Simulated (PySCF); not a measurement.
# Substituent chemical shifts

Parent skeleton `[CH3:1][O:2][SiH:3]([CH3:4])[O:5][SiH2:6][CH3:7]`; one hydrogen on atom 4 is replaced by X. Hydrogens on one atom are averaged.

[PySCF: PBE0/pcSseg-1 with gauge-including orbitals; GFN2-xTB structure; in vacuum; one conformer; non-relativistic; rapidly exchanging positions averaged]

Referencing at the same level of theory: ¹³C and ²⁹Si and ¹H vs TMS; H2O for ¹⁷O.

Problem. Give δ (ppm) for X = F, ethynyl, CH3, CN.

Solution. 
| X | SMILES | C1 | O2 | Si3 | C4 | O5 | Si6 | C7 | H(C1) | H(Si3) |
| --- | --- | --- | --- | --- | --- | --- | --- | --- | --- | --- |
| F | CO[Si@@H](CF)O[SiH2]C | 52.2 | 28.6 | -40.5 | 80.1 | 57.4 | -18.4 | 0.0 | 3.93 | 5.02 |
| ethynyl | C#CC[Si@H](OC)O[SiH2]C | 52.3 | 34.8 | -36.2 | 7.8 | 60.9 | -19.2 | 0.3 | 3.91 | 4.94 |
| CH3 | CC[Si@@H](OC)O[SiH2]C | 52.4 | 30.6 | -28.9 | 11.6 | 56.9 | -23.5 | 0.8 | 3.89 | 4.87 |
| CN | CO[Si@@H](CC#N)O[SiH2]C | 52.4 | 37.0 | -39.7 | 4.1 | 62.8 | -15.1 | 0.1 | 3.93 | 4.98 |

Problem. Which position responds most, and to which substituents?

Solution. C4: from 4.1 ppm with CN to 80.1 ppm with F.

Experimental scales use liquid or dissolved standards, which lie at an offset from isolated H2O (liquid H2O: subtract about 36 ppm).

Timing: 4 timed runs behind this (PBE0/pcSseg-1 NMR shielding; inputs of 19 to 22 atoms) took 41 to 91 s of wall time each, on one thread of Arm Neoverse V1. The hosts were shared with other jobs.
